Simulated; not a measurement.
The same path of ClGeH₃ (5 atoms, charge 0, multiplicity 1) was run twice with different band settings. Lost on the way: Ge1–H3. Made: Cl2–H3.

Computed with an electronic-structure code, RKS r2SCAN-D4/def2-SVP.

Relaxed end points:

```xyz
5
Properties=species:S:1:pos:R:3
Ge 0.297 0.000 0.074
Cl 0.693 0.000 2.205
H 1.651 0.000 -0.642
H -0.505 1.266 -0.242
H -0.505 -1.266 -0.242
```

```xyz
5
Properties=species:S:1:pos:R:3
Ge -0.212 0.000 -0.814
Cl 1.394 0.000 1.368
H 2.508 0.000 0.715
H -1.029 1.138 -0.058
H -1.029 -1.138 -0.058
```

Common settings: spring 5.0 eV/Å²; optimiser quadratic models (default); start path through a guess of the saddle point; force threshold 0.05 eV/Å; end points relaxed.

| run | movable images | climbing image | iteration limit |
| --- | --- | --- | --- |
| 1 | 9 | yes | 50 |
| 2 | 6 | no | 60 |

**Question.** What does each run give, and how far can it be trusted?

**Answer.** Run 1: converged after 8 iterations, highest image 2.345 eV above the first end. A vibrational analysis at the climbing image gives one clearly imaginary mode, 444i cm⁻¹: a first-order saddle point.
Run 2: converged after 8 iterations, highest image 2.343 eV above the first end. No image climbed, so the highest image needn't sit at the top of the path.
The orbitals stay closed-shell, which can raise the energy where a bond breaks towards radicals; this wasn't checked here.

Wall times: r2SCAN-D4/def2-SVP relaxation (2 runs, 5 atoms), 17 to 24 s each; r2SCAN-D4/def2-SVP vibrational analysis, 27 s; r2SCAN-D4/def2-SVP path search (2 runs, 5 atoms), 2.4 to 3.6 min each. They ran on one thread of Arm Neoverse V2. Each time covers all that its run computed. The hosts were shared with other jobs. The program was a development build.
